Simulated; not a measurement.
`C[SiH2][GeH2][SH]` + HCl → `[SH][GeH2][Cl]` + `C[SiH3]`  (cleavage of the Ge–Si bond)

Program: an electronic-structure code. Geometries: PBE0-D4/def2-TZVP. ΔE: electronic, gas phase. CCSD(T)/CBS is the MP2 limit (def2-TZVPP, def2-QZVPP) plus CCSD(T) − MP2 in def2-TZVPP, frozen cores. This one scheme is used for every species. DFT in def2-TZVPP. For Ge outer-core shells are correlated without core-valence functions, which leaves a few kJ/mol of doubt a bond. Scalar relativity is left out up to krypton. One conformer a species, not always the lowest.

```csv
level,ΔE (kJ/mol)
PBE-D4,-46.5
B2PLYP,-63.3
CCSD(T)/def2-TZVPP,-54.7
MP2/CBS(def2),-57.7
```

**Question.** What does CCSD(T)/CBS give? (An estimate is asked.)

**Answer.** Computed: -53.3 kJ/mol. The listed levels differ from it by 6.8, -10.0, -1.4, -4.4 kJ/mol.

Largest T1 diagnostic among the species: 0.011.

From PBE to PBE0 (25 % exact exchange), in def2-TZVPP and without D4, ΔE moves by −3.5 kJ/mol. In def2-TZVPP, CCSD(T) changes the Hartree–Fock value by +28.3 kJ/mol (the triples alone add +2.3 kJ/mol) and MP2 changes it by +23.9 kJ/mol.

CCSD(T)/CBS has its own doubt, a few kJ/mol and more with outer-core shells, so smaller differences from it don't rank the levels.

Wall-clock times of runs on species here (2 to 12 atoms): CCSD(T)/def2-QZVPP single point, 0.95 s on 2 threads; MP2/def2-QZVPP single point (2 runs), 12 to 37 s each on 2 to 4 threads. The processor was Arm Neoverse V1 (where recorded). Some hosts were shared, so the times are rough. The program was a development build.
